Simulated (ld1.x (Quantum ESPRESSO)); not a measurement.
**LDA (PZ) PAW dataset for Al, non-relativistic all-electron reference.**

Input for ld1.x (Quantum ESPRESSO) 7.5:

```
&input
   title='Al', zed=13., rel=0, dft='PZ', iswitch=3,
   config='[Ne] 3s1 3p2',
   nld=2, rlderiv=1.30, eminld=-10.0, emaxld=5.0, deld=0.04
 /
 &inputp
   pseudotype=3, lpaw=.true., tm=.true., lloc=-1, rcloc=0.80,
   nlcc=.true., rcore=0.80,
   which_augfun='BESSEL', rmatch_augfun=0.90,
   file_pseudopw='Al.UPF', file_wfcaegen='ae.wfc', file_wfcncgen='nc.wfc', file_beta='beta', file_chi='chi', file_wfcusgen='us.wfc'
 /
4
2S  1  0   2.00   0.00  0.95  1.05  0.0
3S  2  0   1.00   0.00  0.95  1.05  0.0
2P  2  1   6.00   0.00  1.10  1.20  0.0
3P  3  1   2.00   0.00  1.10  1.20  0.0
 &test
   configts(1)='2s2 2p6 3s1 3p2'
 /
```

Command:

```bash
ld1.x < Al.in > Al.out
```

Resulting log (shortened: banner, matrices, multipoles, cross overlaps and the repeated all-electron block are left out):

```
Program LD1 v.7.5
     --------------------------- All-electron run ----------------------------

     Al

     atomic number is 13.00
     dft =PZ   lsd =0 sic =0 latt =0  beta=0.20 tr2=1.0E-14
     Exchange-correlation= PZ
                           (   1   1   0   0   0   0   0)
     mesh =1135 r(mesh) = 100.48924 a.u. xmin = -7.00 dx = 0.01250
     1 Ry =  13.60569312 eV

     n l     nl                  e(Ry)          e(Ha)          e(eV)
     1 0     1S 1( 2.00)      -110.4447       -55.2223     -1502.6767
     2 0     2S 1( 2.00)        -7.9979        -3.9990      -108.8174
     2 1     2P 1( 6.00)        -5.2553        -2.6277       -71.5024
     3 0     3S 1( 1.00)        -0.6348        -0.3174        -8.6369
     3 1     3P 1( 2.00)        -0.2509        -0.1255        -3.4140

     final scf error:  2.3E-15 reached in  17 iterations

     Etot =    -482.241535 Ry,    -241.120767 Ha,   -6561.230331 eV

     Ekin =     480.957757 Ry,     240.478878 Ha,    6543.763644 eV
     Encl =   -1152.273115 Ry,    -576.136558 Ha,  -15677.474402 eV
     Eh   =     223.852765 Ry,     111.926382 Ha,    3045.672023 eV
     Exc  =     -34.778941 Ry,     -17.389470 Ha,    -473.191597 eV

     normalization and overlap integrals

     s(1S/1S) =  1.000000  <r> =   0.1210  <r2> =    0.0197  r(max) =   0.0789
     s(2S/2S) =  1.000000  <r> =   0.6306  <r2> =    0.4770  r(max) =   0.5016
     s(2P/2P) =  1.000000  <r> =   0.6044  <r2> =    0.4648  r(max) =   0.4264
     s(3S/3S) =  1.000000  <r> =   2.4856  <r2> =    7.2152  r(max) =   2.0341
     s(3P/3P) =  1.000000  <r> =   3.2774  <r2> =   12.8662  r(max) =   2.5473

     ------------------------ End of All-electron run ------------------------

     --------------------- Generating PAW atomic setup --------------------

      Generating local potential from pseudized AE potential:
      Matching radius rcloc =   0.8000

      Local pseudo, rcloc= 0.807 Estimated cut-off energy=    36.61 Ry

      Computing core charge for nlcc:

       r > 0.81 : true rho core
       r < 0.81 : rho core = a sin(br)/r    a=   0.00  b=   3.66

      Integrated core pseudo-charge :   0.00
      Wfc-us  2S rcutus= 1.062  Estimated cut-off energy=    46.59 Ry
      Wfc-us  3S rcutus= 1.062  Estimated cut-off energy=    96.99 Ry
      Wfc-us  2P rcutus= 1.203  Estimated cut-off energy=    57.79 Ry
      Wfc-us  3P rcutus= 1.203  Estimated cut-off energy=   112.40 Ry

     Required augmentation: BESSEL   radius:    0.900000
     Suggested rho cutoff for augmentation:  66.88 Ry

     Estimated PAW energy = -175.906506 Ryd

     ------------------- End of pseudopotential generation -------------------

     Computing logarithmic derivative in   1.30515
     Computing logarithmic derivative in   1.30515
     Computing the partial wave expansion
     R is outside the sphere for l=    0 j= 0.00
     R is outside the sphere for l=    0 j= 0.00
     R is outside the sphere for l=    1 j= 0.00
     R is outside the sphere for l=    1 j= 0.00

     ---------------------- Testing the pseudopotential ----------------------

     Al

     atomic number is 13.00   valence charge is 11.00
     dft = SLA  PZ   NOGX NOGC   lsd =0 sic =0 latt =0  beta=0.20 tr2=1.0E-14
     mesh =1135 r(mesh) = 100.48924 xmin = -7.00 dx = 0.01250

     n l     nl             e AE (Ry)        e PS (Ry)    De AE-PS (Ry)
     1 0     2S   1( 2.00)       -7.99793       -7.99793       -0.00000
     2 1     2P   1( 6.00)       -5.25533       -5.25533       -0.00000
     2 0     3S   1( 1.00)       -0.63480       -0.63480       -0.00000
     3 1     3P   1( 2.00)       -0.25092       -0.25092       -0.00000

     eps = 4.8E-15  iter =  2

     Etot =    -482.241535 Ry,    -241.120767 Ha,   -6561.230331 eV
     Etotps =  -175.906507 Ry,     -87.953253 Ha,   -2393.329949 eV

     Ekin =     166.655872 Ry,      83.327936 Ha,    2267.468646 eV
     Encl =    -426.703890 Ry,    -213.351945 Ha,   -5805.602177 eV
     Ehrt =     118.920452 Ry,      59.460226 Ha,    1617.995180 eV
     Ecxc =     -34.778941 Ry,     -17.389470 Ha,    -473.191598 eV
     (Ecc =      -0.000005 Ry,      -0.000003 Ha,      -0.000070 eV)

     ---------------------- End of pseudopotential test ----------------------
```

The ghost test of this file was not conclusive. Its overlap operator is not positive definite in a basis up to 400 Ry (lowest eigenvalue s -0.01), so the file is unfit for use: the generalised eigenproblem breaks down once the basis is large enough, and its test numbers describe a broken file.

Generation and configuration tests took about 1.4 s on one core of a shared server CPU.

Transferability test of the new file with ld1.x, input:

```
&input
   title='Al', zed=13., rel=0, dft='PZ', iswitch=2,
   config='[Ne] 3s1 3p2'
 /
 &test
   file_pseudo='Al.UPF', nconf=10,
   configts(1)='2s2 2p6 3s1 3p2',
   configts(2)='2s2 2p6 3s2 3p1',
   configts(3)='2s2 2p6 3s2 3p0',
   configts(4)='2s2 2p6 3s1 3p0',
   configts(5)='2s2 2p6 3s0 3p0',
   configts(6)='2s2 2p5 3s2 3p1',
   configts(7)='2s2 2p6 3s1 3p1',
   configts(8)='2s1 2p6 3s2 3p1',
   configts(9)='2s2 2p6 3s1 3p2', lsdts(9)=1,
   configts(10)='2s2 2p6 3s2 3p1', lsdts(10)=1
 /
```

```bash
ld1.x < Al.test.in > Al.test.out
```

Pseudopotential blocks of its output, shortened (energy terms left out):

```
     ---------------------- Testing the pseudopotential ----------------------

     n l     nl             e AE (Ry)        e PS (Ry)    De AE-PS (Ry)
     1 0     2S   1( 2.00)       -7.99793       -7.99793       -0.00000
     2 1     2P   1( 6.00)       -5.25533       -5.25533       -0.00000
     2 0     3S   1( 1.00)       -0.63480       -0.63480       -0.00000
     3 1     3P   1( 2.00)       -0.25092       -0.25092       -0.00000

     eps = 4.8E-15  iter =  2

     Etot =    -482.241535 Ry,    -241.120767 Ha,   -6561.230331 eV
     Etotps =  -175.906507 Ry,     -87.953253 Ha,   -2393.329949 eV

     ---------------------- End of pseudopotential test ----------------------

          ---------------------- Testing the pseudopotential ----------------------

     n l     nl             e AE (Ry)        e PS (Ry)    De AE-PS (Ry)
     1 0     2S   1( 2.00)       -7.86814       -7.86834        0.00019
     2 1     2P   1( 6.00)       -5.12660       -5.12679        0.00019
     2 0     3S   1( 2.00)       -0.57419       -0.57421        0.00002
     3 1     3P   1( 1.00)       -0.20554       -0.20555        0.00001

     eps = 2.5E-15  iter =  8

     Etot =    -482.618011 Ry,    -241.309006 Ha,   -6566.352557 eV
     Etotps =  -176.282994 Ry,     -88.141497 Ha,   -2398.452321 eV
     dEtot_ae =      -0.376477 Ry
     dEtot_ps =      -0.376487 Ry,   Delta E=       0.000011 Ry

     ---------------------- End of pseudopotential test ----------------------

          ---------------------- Testing the pseudopotential ----------------------

     n l     nl             e AE (Ry)        e PS (Ry)    De AE-PS (Ry)
     1 0     2S   1( 2.00)       -8.48328       -8.48346        0.00019
     2 1     2P   1( 6.00)       -5.74257       -5.74281        0.00024
     2 0     3S   1( 2.00)       -1.09490       -1.09491        0.00001
     3 1     3P   1( 0.00)       -0.67385       -0.67385       -0.00001

     eps = 9.0E-15  iter =  9

     Etot =    -482.187564 Ry,    -241.093782 Ha,   -6560.496029 eV
     Etotps =  -175.852548 Ry,     -87.926274 Ha,   -2392.595797 eV
     dEtot_ae =       0.053970 Ry
     dEtot_ps =       0.053959 Ry,   Delta E=       0.000011 Ry

     ---------------------- End of pseudopotential test ----------------------

          ---------------------- Testing the pseudopotential ----------------------

     n l     nl             e AE (Ry)        e PS (Ry)    De AE-PS (Ry)
     1 0     2S   1( 2.00)       -9.38433       -9.38483        0.00051
     2 1     2P   1( 6.00)       -6.64358       -6.64423        0.00065
     2 0     3S   1( 1.00)       -1.75601       -1.75604        0.00003
     3 1     3P   1( 0.00)       -1.27866       -1.27875        0.00009

     eps = 1.7E-16  iter = 10

     Etot =    -480.765908 Ry,    -240.382954 Ha,   -6541.153407 eV
     Etotps =  -174.430866 Ry,     -87.215433 Ha,   -2373.252831 eV
     dEtot_ae =       1.475627 Ry
     dEtot_ps =       1.475641 Ry,   Delta E=      -0.000014 Ry

     ---------------------- End of pseudopotential test ----------------------

          ---------------------- Testing the pseudopotential ----------------------

     n l     nl             e AE (Ry)        e PS (Ry)    De AE-PS (Ry)
     1 0     2S   1( 2.00)      -10.40071      -10.40144        0.00073
     2 1     2P   1( 6.00)       -7.65928       -7.66025        0.00097
     2 0     3S   1( 0.00)       -2.36037       -2.36033       -0.00004
     3 1     3P   1( 0.00)       -1.82347       -1.82439        0.00092

     eps = 9.6E-15  iter =  9

     Etot =    -478.679917 Ry,    -239.339959 Ha,   -6512.772061 eV
     Etotps =  -172.344856 Ry,     -86.172428 Ha,   -2344.871215 eV
     dEtot_ae =       3.561617 Ry
     dEtot_ps =       3.561651 Ry,   Delta E=      -0.000034 Ry

     ---------------------- End of pseudopotential test ----------------------

          ---------------------- Testing the pseudopotential ----------------------

     n l     nl             e AE (Ry)        e PS (Ry)    De AE-PS (Ry)
     1 0     2S   1( 2.00)       -9.79981       -9.80371        0.00390
     2 1     2P   1( 5.00)       -7.11788       -7.12366        0.00577  !
     2 0     3S   1( 2.00)       -1.34056       -1.33900       -0.00155
     3 1     3P   1( 1.00)       -0.85514       -0.85706        0.00192

     eps = 8.1E-16  iter = 18

     Etot =    -476.523414 Ry,    -238.261707 Ha,   -6483.431342 eV
     Etotps =  -170.184414 Ry,     -85.092207 Ha,   -2315.476914 eV
     dEtot_ae =       5.718120 Ry
     dEtot_ps =       5.722093 Ry,   Delta E=      -0.003972 Ry

     ---------------------- End of pseudopotential test ----------------------

          ---------------------- Testing the pseudopotential ----------------------

     n l     nl             e AE (Ry)        e PS (Ry)    De AE-PS (Ry)
     1 0     2S   1( 2.00)       -8.60666       -8.60658       -0.00009
     2 1     2P   1( 6.00)       -5.86466       -5.86463       -0.00003
     2 0     3S   1( 1.00)       -1.15298       -1.15294       -0.00003
     3 1     3P   1( 1.00)       -0.72417       -0.72416       -0.00001

     eps = 5.8E-15  iter = 11

     Etot =    -481.762717 Ry,    -240.881358 Ha,   -6554.715681 eV
     Etotps =  -175.427695 Ry,     -87.713847 Ha,   -2386.815382 eV
     dEtot_ae =       0.478818 Ry
     dEtot_ps =       0.478812 Ry,   Delta E=       0.000006 Ry

     ---------------------- End of pseudopotential test ----------------------

          ---------------------- Testing the pseudopotential ----------------------

     n l     nl             e AE (Ry)        e PS (Ry)    De AE-PS (Ry)
     1 0     2S   1( 1.00)       -9.75188       -9.75277        0.00089
     2 1     2P   1( 6.00)       -7.04576       -7.04947        0.00371
     2 0     3S   1( 2.00)       -1.33966       -1.33776       -0.00190
     3 1     3P   1( 1.00)       -0.85306       -0.85523        0.00217

     eps = 2.4E-15  iter = 15

     Etot =    -473.829297 Ry,    -236.914649 Ha,   -6446.776012 eV
     Etotps =  -167.492783 Ry,     -83.746391 Ha,   -2278.855404 eV
     dEtot_ae =       8.412237 Ry
     dEtot_ps =       8.413724 Ry,   Delta E=      -0.001487 Ry

     ---------------------- End of pseudopotential test ----------------------

          ---------------------- Testing the pseudopotential ----------------------

     n l     nl             e AE (Ry)        e PS (Ry)    De AE-PS (Ry)
     1 0     2S   1( 1.00)       -7.96491       -7.96496        0.00005
     2 1     2P   1( 3.00)       -5.22385       -5.22382       -0.00003
     2 0     3S   1( 1.00)       -0.67959       -0.67961        0.00002
     3 1     3P   1( 2.00)       -0.28845       -0.28845        0.00000
     1 0     2S   2( 1.00)       -7.94222       -7.94228        0.00005
     2 1     2P   2( 3.00)       -5.19688       -5.19694        0.00006
     2 0     3S   2( 0.00)       -0.44431       -0.44433        0.00001
     3 1     3P   2( 0.00)       -0.09398       -0.09399        0.00000

     eps = 9.1E-16  iter = 15

     Etot =    -482.361381 Ry,    -241.180691 Ha,   -6562.860925 eV
     Etotps =  -176.026352 Ry,     -88.013176 Ha,   -2394.960532 eV
     dEtot_ae =      -0.119846 Ry
     dEtot_ps =      -0.119846 Ry,   Delta E=      -0.000001 Ry

     ---------------------- End of pseudopotential test ----------------------

          ---------------------- Testing the pseudopotential ----------------------

     n l     nl             e AE (Ry)        e PS (Ry)    De AE-PS (Ry)
     1 0     2S   1( 1.00)       -7.86519       -7.86539        0.00019
     2 1     2P   1( 3.00)       -5.12429       -5.12446        0.00017
     2 0     3S   1( 1.00)       -0.59118       -0.59120        0.00002
     3 1     3P   1( 1.00)       -0.22116       -0.22117        0.00001
     1 0     2S   2( 1.00)       -7.86038       -7.86060        0.00022
     2 1     2P   2( 3.00)       -5.11814       -5.11836        0.00023
     2 0     3S   2( 1.00)       -0.54707       -0.54710        0.00002
     3 1     3P   2( 0.00)       -0.18067       -0.18068        0.00000

     eps = 8.6E-15  iter =  9

     Etot =    -482.627988 Ry,    -241.313994 Ha,   -6566.488304 eV
     Etotps =  -176.292975 Ry,     -88.146488 Ha,   -2398.588120 eV
     dEtot_ae =      -0.386454 Ry
     dEtot_ps =      -0.386468 Ry,   Delta E=       0.000015 Ry

     ---------------------- End of pseudopotential test ----------------------
```
